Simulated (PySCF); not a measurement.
**Po⁻ (polonium, charge -1) across methods**

[Xe] 4f14 5d10 6s2 6p5, 2P determinant. Calculation: PySCF 2.14, in def2-TZVPPD with the def2 core potential (60 electrons) (7s6p4d2f, 59 functions); scalar relativity through the core potential.

| method | E (hartree) | mean ε 6s β (eV) | mean ε 6p α (eV) | mean ε 6p β (eV) | Σ⟨r²⟩ (bohr²) | ⟨S²⟩ |
| --- | --- | --- | --- | --- | --- | --- |
| PW91 | -237.9752 | -9.958 | 0.157 | 0.673 | 93.73 | 0.753 |
| M06-2X | -237.7347 | -12.647 | -1.672 | -0.832 | 89.40 | 0.760 |
| r2SCAN | -237.9701 | -10.123 | -0.031 | 0.595 | 91.78 | 0.756 |
| B3LYP | -237.9473 | -11.063 | -0.457 | 0.056 | 93.01 | 0.753 |
| UHF | -236.75942 | -14.491 | -2.789 | -1.832 | 91.53 | 0.760 |
| LDA | -237.5681 | -10.222 | 0.087 | 0.576 | 93.21 | 0.752 |
| PBE0 | -237.8659 | -11.245 | -0.665 | -0.062 | 91.76 | 0.754 |
| PBE | -237.8834 | -9.902 | 0.189 | 0.710 | 93.82 | 0.753 |

(1) Estimate the same row for BP86.

Energies and moments cover only the electrons outside the core potential. Spin-orbit coupling, absent here, splits the open shell strongly.

The highest occupied level is positive at PW91, r2SCAN, B3LYP, LDA, BP86, PBE: only the finite basis holds that electron, which in a density functional comes from self-interaction.

Results:

(1) E (hartree) = -238.0257; mean ε 6s β (eV) = -10.050; mean ε 6p α (eV) = 0.086; mean ε 6p β (eV) = 0.582; Σ⟨r²⟩ (bohr²) = 93.28; ⟨S²⟩ = 0.752.
